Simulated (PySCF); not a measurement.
Assignment exercise: C8H8OS

Bonds (- single, = double, # triple, : aromatic): O1=S2, S2-C3, C3-C4, C4-C5, C5:C6, C6:C7, C7:C8, C8:C9, C9:C10, C10-S2, C10:C5. C3 carries H11, H12; C4 carries H13, H14; C6 carries H15; C7 carries H16; C8 carries H17; C9 carries H18. Stereochemistry as in O=[S@@]1CCc2ccccc21. H12, H14 are pro-R; H11, H13 are pro-S.

PySCF 2.14.0 with density-fitted response routines calculation with structure optimised with PBE0-D3(BJ)/def2-SVP and shieldings: GIAO PBE0/pcSseg-1; one computed conformer, non-relativistic, isolated molecule.

References, each an isolated molecule treated in the same way: ¹³C (σ = 184.41 ppm), ¹H (σ = 31.27 ppm) against TMS.

(1) Assign these signals to the numbered atoms. ¹³C{¹H} NMR (computed): δ 155.4, 150.0, 137.1, 133.3, 132.6, 130.7, 57.6, 34.5.

(2) Assign these signals to the numbered atoms. ¹H NMR (600 MHz, computed): δ 7.93 (d, 1H), 7.62 (m, 1H), 7.58 (m, 1H), 7.52 (m, 1H), 4.18 (m, 1H), 3.07 (m, 1H), 2.84 (m, 1H), 2.47 (m, 1H).

Answers

(1) 
| δ (ppm) | atoms | environment | reason |
| --- | --- | --- | --- |
| 155.4 | C10 | aromatic carbon bearing sulfur | – |
| 150.0 | C5 | substituted aromatic carbon | – |
| 137.1 | C7 | aromatic CH | the aromatic region |
| 133.3 | C8 | aromatic CH | – |
| 132.6 | C9 | aromatic CH | – |
| 130.7 | C6 | aromatic CH | – |
| 57.6 | C3 | sp3 CH2 bonded to S | – |
| 34.5 | C4 | sp3 CH2 on an aromatic ring | a saturated carbon with 2 carbon neighbours and no heteroatom attached |

C8 and C9; C9 and C6 lie closer than the usual error of such a calculation, so a measured spectrum could show them in the other order.

(2) 
| δ (ppm) | atoms | environment | reason |
| --- | --- | --- | --- |
| 7.93 | H18 | hydrogen on an aromatic CH | ring-current deshielding |
| 7.62 | H15 | hydrogen on an aromatic CH | – |
| 7.58 | H16 | hydrogen on an aromatic CH | – |
| 7.52 | H17 | hydrogen on an aromatic CH | – |
| 4.18 | H14 | hydrogen on an sp3 CH2 on an aromatic ring | – |
| 3.07 | H13 | hydrogen on an sp3 CH2 on an aromatic ring | benzylic-type position, deshielded by the ring |
| 2.84 | H12 | hydrogen on an sp3 CH2 bonded to S | – |
| 2.47 | H11 | hydrogen on an sp3 CH2 bonded to S | – |

H15 and H16; H16 and H17 lie closer than the usual error of such a calculation, so a measured spectrum could show them in the other order.

Shifts are as computed. Against solution values, carbons near 30 ppm lie about +2 ppm off and those near 130 ppm about +5 ppm. Of 1211 compounds with measured shifts, 218 miss one by over three times the rms of a fit or turn the order of signals round; such compounds aren't used in these exercises. No couplings were computed; multiplicities are counted from neighbouring protons, with m where these are inequivalent, close in shift, in a saturated or five-membered ring or joined by F or P, and br s for small geminal =CH2 splittings.

The PBE0/pcSseg-1 NMR shielding run behind this (18 atoms in its input) needed 44 s (wall time) on one thread (processor not recorded).
